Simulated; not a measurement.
Consider the redistribution: `Cl[SiH2][ZnH]` + `BSB` → `B[S][ZnH]` + `B[SiH2]Cl`.

Gas-phase electronic energies from the program, PBE0-D4/def2-TZVP geometries. CCSD(T)/CBS adds triple-zeta CCSD(T) − MP2 to the extrapolated MP2 energy (def2 sets, frozen cores). DFT in def2-TZVPP. B3LYP here is the variant with VWN-RPA as its local correlation; programs differ in this. HSE06 is defined as in plane-wave codes. Scalar relativity is left out up to krypton.

`Cl[SiH2][ZnH]`:

```xyz
6

Cl    0.723   -0.977   -1.978
Si    0.178    0.455   -0.568
Zn   -0.469   -0.672    1.432
H     1.353    1.357   -0.413
H    -0.901    1.268   -1.195
H    -0.883   -1.431    2.722
```

`BSB`:

```xyz
7

B    -0.619    0.060   -1.265
S     1.018    0.097   -0.526
B     0.682   -0.054    1.233
H    -1.584   -0.048   -0.577
H    -0.680    0.147   -2.452
H     1.622   -0.057    1.966
H    -0.439   -0.145    1.622
```

`B[S][ZnH]`:

```xyz
6

B    -1.004    0.519   -0.325
S    -0.497   -1.084   -0.896
Zn    1.312   -0.879    0.315
H    -2.041    0.970   -0.708
H    -0.333    1.166    0.439
H     2.563   -0.691    1.175
```

`B[SiH2]Cl`:

Cartesian coordinates in Å:
```
B 1.160 -0.401 0.134
Si -0.687 0.329 -0.121
Cl -2.180 -0.958 0.492
H 2.085 0.277 -0.208
H 1.388 -1.471 0.610
H -0.842 1.591 0.652
H -0.924 0.632 -1.559
```

Question: Is it downhill or uphill in electronic energy at CCSD(T)/CBS, and by how much? (Best estimate.)

Answer: the program gave: Uphill: ΔE = +2.6 kcal/mol.

Question: What do these levels give: LDA (SPW92), B3LYP-D4, r2SCAN0-D4, ωB97X-V, BLYP, HSE06, BHLYP, MP2/def2-SVP, MP2/def2-TZVPP, SCS-MP2/def2-TZVPP, HF/def2-QZVPP, MP2/CBS(def2)? (An estimate is asked.)

Answer: Computed: LDA (SPW92) 4.4, B3LYP-D4 4.6, r2SCAN0-D4 2.9, ωB97X-V 3.2, BLYP 5.4, HSE06 4.2, BHLYP 3.7, MP2/def2-SVP 3.5, MP2/def2-TZVPP 3.2, SCS-MP2/def2-TZVPP 3.1, HF/def2-QZVPP 1.8, MP2/CBS(def2) 3.0 kcal/mol.

Largest T1 diagnostic among the species: 0.017.

At CCSD(T), def2-SVP lies +0.7 kcal/mol from the extrapolated value and def2-TZVPP +0.2 kcal/mol. Leaving LDA and LC-ωPBE aside and taking each functional with its dispersion term where it has one, the values, not all of them listed here, spread over 2.4 kcal/mol, from r2SCAN0-D4 to BLYP-D4.

Wall times of runs on species here (6 to 7 atoms): CCSD(T)/def2-SVP single point (2 runs), 0.75 s each; LC-wPBE/def2-TZVPP single point (4 runs), 1.5 to 2.3 s each; B3LYP-D4/def2-TZVPP single point (4 runs), 2.1 to 4.2 s each; wB97X-V/def2-TZVPP single point (4 runs), 4.7 to 6.5 s each; PBE0-D4/def2-TZVP relaxation (4 runs), 8 to 28 s each; PBE0-D4/def2-TZVP vibrational analysis (4 runs), 45 to 68 s each. They ran on 2 threads of various AMD EPYC and Arm Neoverse processors. The hosts were shared, so the times are rough. The program was a development build.
